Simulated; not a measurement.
Results of a calculation; reference values are marked as such.
Md75+, 26 electrons, occupied as [Ar] 3d8.

Level of theory: non-relativistic Kohn-Sham, LDA (Slater exchange, Perdew-Wang correlation), spin-unpolarised, spherical densities, point nucleus; relativity is left out, which matters for an element this heavy (a radial shooting solver on a logarithmic mesh with Libxc functionals).

Energy parts (eV):
| part | energy |
|---|---|
| total | -714561.18 |
| kinetic | 714483.45 |
| electron-nucleus | -1511806.23 |
| Hartree | 90415.89 |
| exchange-correlation | -7654.28 |

Orbitals (lengths in bohr, moments of r in powers of bohr; r(max) is where P^2 peaks):
orbital	occ.	eigenvalue (eV)	r(max)	<r^4>	<1/r>
1s	2	-127368.3	0.009942	2.250e-07	100.4
2s	2	-26889.96	0.05354	0.00003395	24.01
2p	6	-26297.74	0.04136	0.00002086	24.04
3s	2	-10501.31	0.1413	0.0009224	9.884
3p	6	-10230.10	0.1318	0.0007787	9.847
3d	8	-9748.076	0.1017	0.0004681	9.767

The highest occupied level is 3d at -9748.1 eV. For comparison, the ionisation energy in NIST's Atomic Spectra Database is 9810 eV (theoretical). In exact Kohn-Sham theory the highest level is minus the ionisation energy, but local and semilocal functionals leave it too shallow, through self-interaction and a potential that decays too fast; potentials with the right tail come closer. Virial ratio -V/T = 2.00011. The electron density at the nucleus is 7.409e+05 e/bohr^3. The density falls to 0.001 e/bohr^3 at r = 0.47 bohr. Summed over all electrons, <r^2> = 0.3507 bohr^2, which gives a Langevin (diamagnetic) susceptibility term of -0.278 x 10^-6 cm^3/mol.

Beside tabulated values, note that spin-unpolarised runs miss the spin-polarisation part of the exchange energy of open shells.

The calculation behind this needed 0.05 s of wall time on one thread (processor not recorded).
